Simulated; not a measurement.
Start from `C[O][Ti]([Cl])([O]C)[O]C` and change one atom or group to get `C[O][Ti]([O]C)([O]C)[O]C`.

PBE0-D4/def2-TZVP geometries, multiplicity 1. Each molecule was computed in one conformer, which needn't be the lowest.

Scalar relativity is left out up to krypton.

| property | `C[O][Ti]([Cl])([O]C)[O]C` |
| --- | --- |
| HOMO–LUMO gap (PBE/def2-TZVPP) / eV | 4.47 |
| HOMO–LUMO gap (PBE0/def2-TZVPP) / eV | 6.83 |
| HOMO–LUMO gap (B3LYP/def2-TZVPP) / eV | 6.30 |
| HOMO energy (ωB97M-V/def2-TZVPP) / eV | -10.37 |
| LUMO energy (B3LYP/def2-TZVPP) / eV | -1.52 |
| LUMO energy (PBE0/def2-TZVPP) / eV | -1.26 |

Question: Give the same properties after the change, and the shifts. (Estimate.)

Answer: The calculation gave: 
```tsv
property	`C[O][Ti]([O]C)([O]C)[O]C`	shift
HOMO–LUMO gap (PBE/def2-TZVPP) / eV	4.43	-0.04
HOMO–LUMO gap (PBE0/def2-TZVPP) / eV	6.93	0.10
HOMO–LUMO gap (B3LYP/def2-TZVPP) / eV	6.42	0.12
HOMO energy (ωB97M-V/def2-TZVPP) / eV	-9.97	0.40
LUMO energy (B3LYP/def2-TZVPP) / eV	-0.95	0.57
LUMO energy (PBE0/def2-TZVPP) / eV	-0.68	0.58
```

With PBE0 the HOMO rises by 0.49 eV and the LUMO rises by 0.58 eV, so the gap widens by about 0.09 eV. PBE moves the HOMO by 0.57 eV and ωB97M-V by 0.40 eV.

B3LYP here is the variant with VWN-RPA as its local correlation; programs differ in this.

Positive LUMOs are unbound, so they and the gaps depend on the basis.

Wall times of runs on species here (17 to 21 atoms): PBE0-D4/def2-TZVPP single point (2 runs), 2.5 to 5.5 s each; B97M-V/def2-TZVPP single point (2 runs), 3.4 to 6 s each; wB97M-V/def2-TZVPP single point (2 runs), 4.7 to 12 s each; PBE0-D4/def2-TZVP relaxation (2 runs), 30 to 47 s each. They ran on one NVIDIA H100 GPU, with 4 threads of AMD EPYC 7R13. The hosts and some GPUs were shared, so the times are rough. The program was a development build.
